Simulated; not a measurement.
```yaml
crystal:
  periodic: [false, false, false]
  atoms:
    - {symbol: C, position_ang: [0.171619, 1.293637, 1.472862]}
    - {symbol: C, position_ang: [1.189806, -1.539058, -0.291568]}
    - {symbol: B, position_ang: [1.665740, 1.568660, -1.556423]}
    - {symbol: B, position_ang: [-1.758678, -1.585881, 1.531924]}
    - {symbol: B, position_ang: [-1.830855, 0.282696, -1.510866]}
    - {symbol: H, position_ang: [0.694685, 2.541410, 3.452512]}
    - {symbol: H, position_ang: [2.798930, -3.314092, -0.195182]}
    - {symbol: H, position_ang: [3.437134, 3.005551, -2.841547]}
    - {symbol: H, position_ang: [-2.838948, -3.116465, 3.365090]}
    - {symbol: H, position_ang: [-3.529434, 0.863520, -3.426781]}
basis:
  gaussian: {orbitals: def2-SVP}
total_charge: 1
magnetization: {spin_polarized: true, initial_magnetization: 1}
hamiltonian: {xc: {name: PBE}}
scf: {omitted_lower_state_checks: [starts]}
output: {forces: true}
```

```sh
$ dft run in.yaml --threads 4 --pin off --events-out ev --progress --plain --max-ram 3916MiB
```

Shortened log:

```
Functional definition: PBE
1068 factors; their error is unknown
mean field evaluation 1: about -3992.5579 eV, gradient 1.1e2 eV
mean field evaluation 2: about -3636.6282 eV, gradient 1.2e2 eV
mean field evaluation 4: about -3865.1526 eV, gradient 1.1e2 eV
mean field evaluation 8: about -4122.1530 eV, gradient 2.8e0 eV
mean field evaluation 16: about -4124.9073 eV, gradient 7.8e0 eV
mean field evaluation 32: about -4125.8321 eV, gradient 1.2e-5 eV
mean field -4125.83210842 eV, -151.6215333951 hartree, gradient 7.4e-6 eV, S^2 5.013996; 0 other end points of the search recorded, 0 dependent functions left out
reference -4125.83218422 eV, -151.6215361806 hartree; 16, 15 occupied and 79, 80 virtual orbitals, 1068 factors
Total energy: -4125.83218422 eV, -151.6215361806 hartree
Atom 0 at     0.171619     1.293637     1.472862 Å, force     0.039731    -0.238777     0.020423 eV/Å
Atom 1 at     1.189806    -1.539058    -0.291568 Å, force    -0.074517     0.078061     0.217423 eV/Å
Atom 2 at     1.665740     1.568660    -1.556423 Å, force    -0.308044    -0.213598     0.164926 eV/Å
Atom 3 at    -1.758678    -1.585881     1.531924 Å, force     0.483633     0.211469    -0.060574 eV/Å
Atom 4 at    -1.830855     0.282696    -1.510866 Å, force     0.360851     0.055829     0.118090 eV/Å
Atom 5 at     0.694685     2.541410     3.452512 Å, force    -0.161945    -0.440289    -0.654177 eV/Å
Atom 6 at     2.798930    -3.314092    -0.195182 Å, force    -0.535945     0.600640    -0.005679 eV/Å
Atom 7 at     3.437134     3.005551    -2.841547 Å, force    -0.222737    -0.213454     0.214230 eV/Å
Atom 8 at    -2.838948    -3.116465     3.365090 Å, force     0.152900     0.243052    -0.301869 eV/Å
Atom 9 at    -3.529434     0.863520    -3.426781 Å, force     0.266070    -0.082934     0.287208 eV/Å
Dipole moment:    -0.567018     0.018958    -0.357980 e Å
Checks for a lower state left out: starts
```

(1) What is wrong with this run?

Results:

(1) The geometry is stretched to more than twice its size. Self-consistency was reached. The result belongs to that input, not to the species as meant. The charge 1 doublet is spin-contaminated (final ⟨S²⟩ up to 5.01, 0.75 for a pure state).

Time and hardware: the calculation behind this (10 atoms in its input) needed 0.9 s of wall time on 4 threads of AMD EPYC 9R45. The host was shared, and the program was a development build.
